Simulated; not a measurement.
Reactions of Cl2GaHSe, SMILES `[Cl][Ga]([Cl])[SeH]`.

Program: an electronic-structure code. Geometries: PBE0-D4/def2-TZVP. ΔE: electronic, gas phase. CCSD(T)/CBS adds triple-zeta CCSD(T) − MP2 to the extrapolated MP2 energy (def2 sets, frozen cores). This one scheme is used for every species. Functionals use def2-TZVPP. B3LYP here is the variant with VWN-RPA as its local correlation; programs differ in this. def2 core potentials past Kr. For Br, Ga, Ge, In, Se, Ti outer-core shells are correlated without core-valence functions, which leaves a few kJ/mol of doubt a bond. Scalar relativity is left out up to krypton. Each species was taken in one conformer, which may not be the lowest.

```csv
reaction,CCSD(T)/CBS(def2) (eV)
`[Cl][Ga]([Cl])[SeH]` + HCl → `[Cl][Ga]([Cl])[Cl]` + H₂Se,0.01
`[Cl][Ga]([Cl])[SeH]` + H₂Se → `[SeH][SeH]` + `[Cl][GaH][Cl]`,1.08
`[Cl][Ga]([Cl])[SeH]` + `[OH][Ti-]1([F])([F])[O]C=CC=[O+]1` → `[Cl][Ga-]1([Cl])[O]C=CC=[O+]1` + `[OH][Ti]([F])([F])[SeH]`,0.13
`[Cl][Ga]([Cl])[SeH]` + `C[BH][GeH3]` → `C[B]([GeH3])[SeH]` + `[Cl][GaH][Cl]`,0.02
`[Cl][Ga]([Cl])[SeH]` + `[CH3][In]([Cl])[Br]` → `[Cl][Ga]([Cl])[Br]` + `[CH3][In]([Cl])[SeH]`,0.10
`[Cl][Ga]([Cl])[SeH]` + `C=CC(O)F` → `OC(F)[SeH]` + `C=[CH][Ga]([Cl])[Cl]`,1.27
`[Cl][Ga]([Cl])[SeH]` + `NP(O)O` → `OP(O)[SeH]` + `[NH2][Ga]([Cl])[Cl]`,?
`[Cl][Ga]([Cl])[SeH]` + `N=C=O` → `O=C=[N][Ga]([Cl])[Cl]` + H₂Se,?
`[Cl][Ga]([Cl])[SeH]` + `CC(C)N` → `CC(C)[NH][Ga]([Cl])[Cl]` + H₂Se,0.56
`[Cl][Ga]([Cl])[SeH]` + `OBOCO` → `[OH][Ga]([Cl])[Cl]` + `OCOB[SeH]`,?
```

Fill in the missing values. (Estimate.)

Computed: `[Cl][Ga]([Cl])[SeH]` + `NP(O)O` → `OP(O)[SeH]` + `[NH2][Ga]([Cl])[Cl]`: +0.67 eV; `[Cl][Ga]([Cl])[SeH]` + `N=C=O` → `O=C=[N][Ga]([Cl])[Cl]` + H₂Se: +0.35 eV; `[Cl][Ga]([Cl])[SeH]` + `OBOCO` → `[OH][Ga]([Cl])[Cl]` + `OCOB[SeH]`: +1.25 eV.

Largest T1 diagnostic: 0.023, for `[OH][Ti-]1([F])([F])[O]C=CC=[O+]1`.

Wall-clock times of runs on species here (2 to 15 atoms): PBE0-D4/def2-TZVPP single point (27 runs), 0.2 to 13 s each on 2 to 4 threads, plus one NVIDIA H100 GPU for 3 of the runs; PBE0-D4/def2-TZVP vibrational analysis (22 runs), 1.5 s to 5.5 min each on 2 to 4 threads, plus one NVIDIA H100 GPU for 3 of the runs. They ran on various AMD EPYC, Arm Neoverse and Intel Xeon processors (where recorded). Some hosts and some GPUs were shared, and the program was a development build.
